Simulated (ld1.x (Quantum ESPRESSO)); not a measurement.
**Cutoff test, Pu, PAW**

```
Element                 : plutonium (Pu)
Generator               : ld1.x (Quantum ESPRESSO) 7.5
Type                    : PAW
Functional              : LDA (PZ)
Relativity              : scalar-relativistic
Frozen core             : [Xe] 4f14 5d10
Valence charge          : 16
Reference configuration : 5f6 6s2 6p6 6d0 7s2 7p0
Partial waves           : 6s (bound): rcut 1.80, rcutus 1.85 bohr; 7s (bound): rcut 1.80, rcutus 1.85 bohr; 6p (bound): rcut 2.30, rcutus 2.70 bohr; 7p (bound, empty): rcut 2.30, rcutus 2.70 bohr; 6d (bound, empty): rcut 3.85, rcutus 4.15 bohr; 6d channel at 0.3 Ry: rcut 3.85, rcutus 4.15 bohr; 5f (bound): rcut 1.75, rcutus 2.05 bohr; 5f channel at 0.8 Ry: rcut 1.75, rcutus 2.05 bohr
Local potential         : all-electron potential smoothed inside 3.30 bohr (lloc = -1)
Core correction         : a·sin(br)/r model core inside 1.55 bohr
Augmentation charge     : PSQ, inside the norm-conserving radii
```

The pseudo-atom Hamiltonian at the reference potential is diagonalised in spherical Bessel functions j_l(qr) that vanish at 20 bohr, with q² up to the cutoff. All-electron valence levels (Ry): 6s -3.6199, 7s -0.2971, 6p -1.6564, 7p -0.0755, 6d -0.1095, 5f -0.1562.

Question: How do the lowest levels (Ry) of each channel move with the cutoff, and are there ghosts?

Answer:

```
cutoff (Ry)     s #1     s #2    s #3     p #1     p #2    p #3     d #1    d #2     f #1    f #2  Σ f·Δε (mRy)
          8  -3.5652  -0.2951  0.0042  -1.6466  -0.0659  0.0592  -0.1094  0.0565   0.0974  0.2024        1694.0
         10  -3.6016  -0.2969  0.0039  -1.6543  -0.0687  0.0580  -0.1095  0.0565   0.0972  0.1995        1570.3
         15  -3.6184  -0.2971  0.0039  -1.6561  -0.0747  0.0556  -0.1095  0.0565   0.0382  0.0999        1170.9
         18  -3.6197  -0.2971  0.0039  -1.6563  -0.0753  0.0553  -0.1095  0.0565  -0.0468  0.0986         657.5
         25  -3.6198  -0.2971  0.0039  -1.6564  -0.0754  0.0553  -0.1095  0.0565  -0.1409  0.0982          92.5
         30  -3.6198  -0.2971  0.0039  -1.6564  -0.0754  0.0553  -0.1095  0.0565  -0.1535  0.0981          16.4
         35  -3.6199  -0.2971  0.0039  -1.6564  -0.0754  0.0553  -0.1095  0.0565  -0.1554  0.0981           5.0
         45  -3.6199  -0.2971  0.0039  -1.6564  -0.0754  0.0553  -0.1095  0.0565  -0.1557  0.0981           2.6
         50  -3.6199  -0.2971  0.0039  -1.6564  -0.0754  0.0553  -0.1095  0.0565  -0.1560  0.0981           1.2
         60  -3.6199  -0.2971  0.0039  -1.6564  -0.0754  0.0553  -0.1095  0.0565  -0.1561  0.0981           0.6
         70  -3.6199  -0.2971  0.0039  -1.6564  -0.0754  0.0553  -0.1095  0.0565  -0.1561  0.0981           0.4
        400  -3.6200  -0.2971  0.0039  -1.6564  -0.0754  0.0553  -0.1095  0.0565  -0.1562  0.0981           0.0
```

Result: no extra level below or beside the all-electron valence levels (s, p, d, f tested); 10 mRy is reached at 35 Ry and 1 mRy at 55 Ry.

Test run stopped at test 3 of 9 (negative rho).

Run time: the calculation behind this took 2.3 s of wall time on one thread (processor not recorded).
